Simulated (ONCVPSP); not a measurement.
**Plane-wave convergence, ONCV potential for titanium**

| Property | Result |
| --- | --- |
| Element | Ti (Z = 22) |
| Generator | ONCVPSP 4.0.1 |
| Type | optimised norm-conserving Vanderbilt (ONCV) |
| Functional | revPBE |
| Relativity | scalar-relativistic |
| Frozen core | [Ne] |
| Valence charge | 12 |
| Reference configuration | 3s2 3p6 3d2 4s1.75 4p0.25 |
| Partial waves | 3s+4s: rc 1.75 bohr, ncon 3, nbas 8, qcut 5.2 1/bohr, 2 projectors; 3p+4p: rc 1.60 bohr, ncon 4, nbas 7, qcut 10.6 1/bohr, 2 projectors; 3d: rc 2.40 bohr, ncon 4, nbas 9, qcut 5.8 1/bohr, 2 projectors, debl 1.2 Ha |
| Local potential | polynomial inside 1.55 bohr (lpopt 5, dvloc0 3 Ha) |
| Core correction | Teter function fitted to the true core (icmod 2), fcfact 0.25 |

Problem. For each optimised wave give the share of its norm inside rc, the residual kinetic energy above qcut (Ha) and the cutoffs (Ha) for errors of 10, 1, 0.1 and 0.01 mHa per electron.

Solution.

```csv
wave,norm inside rc,residual KE,10 mHa,1 mHa,0.1 mHa,0.01 mHa
3s,0.958,1.3e-05,5.8,7.6,9.2,20.3
4s,0.053,3.8e-05,4.2,6.2,10.2,33.3
3p,0.878,2.2e-08,15.6,20.6,24.8,28.6
4p,0.020,5.9e-10,8.9,14.4,19.4,23.6
3d,0.833,5.2e-05,12.0,14.2,16.7,45.9
d projector 2,0.185,4.5e-04,13.1,16.0,32.8,66.3
```

The occupied waves need 21 Ha and 25 Ha for 1 and 0.1 mHa. 1 of 4 tests not solved or not reliable.

Cost: the ONCVPSP run behind this took 4.5 s (wall time) on one thread (processor not recorded).
